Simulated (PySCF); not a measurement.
[RuCp(CO)2(CNH)]+, C8H6NO2Ru (charge +1 and singlet state).
Structure used (PBE0-D3(BJ)/def2-SVP), in Å, numbered top down from 1:
```xyz
18
C8H6NO2Ru angstrom
Ru     0.0860    0.2319   -0.4343
C      0.8185   -0.9546    1.3100
C     -0.6099   -0.9662    1.3349
C     -1.0724    0.3686    1.4776
C      0.0817    1.2234    1.5702
C      1.2375    0.4068    1.4774
H      1.4686   -1.8260    1.2476
H     -1.2416   -1.8502    1.2461
H     -2.1128    0.6836    1.5500
H      0.0704    2.3029    1.7189
H      2.2692    0.7560    1.5262
C      1.6426    0.4182   -1.5056
O      2.5965    0.5339   -2.1091
C     -0.7848    1.6517   -1.3494
O     -1.3137    2.5185   -1.8558
C     -0.6416   -1.0689   -1.6821
N     -1.0841   -1.8656   -2.4045
H     -1.4665   -2.5472   -3.0405
```

Computed, not measured: PySCF, PBE0-D3(BJ)/def2-SVP geometry optimisation, gas phase, def2 core potentials past Kr.

Q: Which atoms are bound to Ru1, and at what distances?

A: 8 atoms: C12 1.899 Å, C14 1.900 Å, C16 1.944 Å, C2 2.233 Å, C5 2.236 Å, C6 2.239 Å, C4 2.240 Å, C3 2.247 Å. The nearest atom not counted as bound is H11, at 2.98 Å (others tie with it).

Q: List the angles at Ru1, the widest 15.

A: 
```csv
angle,degrees,distance of the outer atoms (Å)
C2–Ru1–C14,157.4,4.05
C4–Ru1–C12,154.1,4.03
C5–Ru1–C16,150.6,4.04
C6–Ru1–C16,142.5,3.96
C3–Ru1–C12,138.6,3.88
C3–Ru1–C14,129.5,3.75
C6–Ru1–C14,126.1,3.69
C5–Ru1–C12,117.6,3.54
C4–Ru1–C16,113.3,3.50
C2–Ru1–C16,105.6,3.33
C2–Ru1–C12,102.9,3.24
C4–Ru1–C14,97.4,3.12
C5–Ru1–C14,95.7,3.08
C6–Ru1–C12,93.0,3.01
C3–Ru1–C16,91.9,3.02
```

Q: Describe the arrangement about Ru1 in numbers.

A: Angles from 36.9° to 157.4°. Some of the bound atoms are bonded to each other. The Ru–C distances aren't all alike: 1.899 to 2.247 Å.

Q: What are the other bond lengths?

A: C2–C3, C2–C6 1.431 Å; C3–C4, C5–C6 1.419 Å; C4–C5 1.439 Å; C12–O13, C14–O15 1.135 Å; C16–N17 1.163 Å. (A selection.)

Q: Give some angles away from the centre.

A: Ru1–C2–C3 71.9°, C3–C2–C6 107.3°, C2–C3–C4 108.6°, Ru1–C12–O13 177.8°, Ru1–C16–N17 178.5°.

Point group: C1 (no symmetry element, even within 0.4 Å). Charge +1, singlet. No frequency check.

The PBE0-D3(BJ)/def2-SVP geometry optimisation behind this (18 atoms in its input) took 9.5 min of wall time on one thread of Arm Neoverse V2, with a peak memory of 1.1 GiB. The host was shared with other jobs, which can slow a run.
